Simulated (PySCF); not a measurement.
**[RaH3(H2O)]− at several levels of theory**

Computed with PySCF 2.14.0 (density fitting, no spin-orbit coupling) at the geometry relaxed with PBE0:

```xyz
7
[RaH3(H2O)]− (singlet)
Ra   -0.2219   -0.4081    0.4081
H     0.3500    2.0936    0.6733
H    -1.3497   -2.0611    2.0611
H     0.3500   -0.6733   -2.0936
O    -1.2079    1.4504   -1.4504
H    -0.6044    1.9979   -0.8889
H    -0.6044    0.8889   -1.9979
```

| level | basis | state | HOMO (eV) | gap (eV) | charge on Ra1 (e) | dipole about the centre of mass (D) | largest force component (eV/Å) |
| --- | --- | --- | --- | --- | --- | --- | --- |
| PBE0 | Ra CRENBL with ECP78, H def2-SVP, O def2-SVP | singlet | -1.24 | 3.68 | 0.34 | 2.37 | 0.00 |
| revPBE | the same | singlet | -0.21 | 2.25 | 0.23 | 2.22 | 0.82 |
| TPSSh | the same | singlet | -0.75 | 3.06 | 0.43 | 2.35 | 0.39 |

Charges are Mulliken's, which hang on the basis. The relaxation used the grid (50, 194), these runs (75, 302) or, all-electron (x2c bases, spin-free X2C Hamiltonian), (99, 590).

Task: What does PBE0 with Ra CRENBL with ECP78, H def2-TZVP, O def2-TZVP give here?

Result: state singlet, HOMO (eV) -1.31, gap (eV) 3.73, charge on Ra1 (e) 0.64, dipole about the centre of mass (D) 2.68, largest force component (eV/Å) 0.23. Time: 6.3 s on 2 threads of Intel(R) Xeon(R) Platinum 8488C (Sapphire Rapids), on a shared host, from free ions and atoms.

In the first row's basis the gap widens with exact exchange: 2.3 eV for revPBE (none); 3.1 to 3.7 eV for TPSSh, PBE0 (a fixed share).
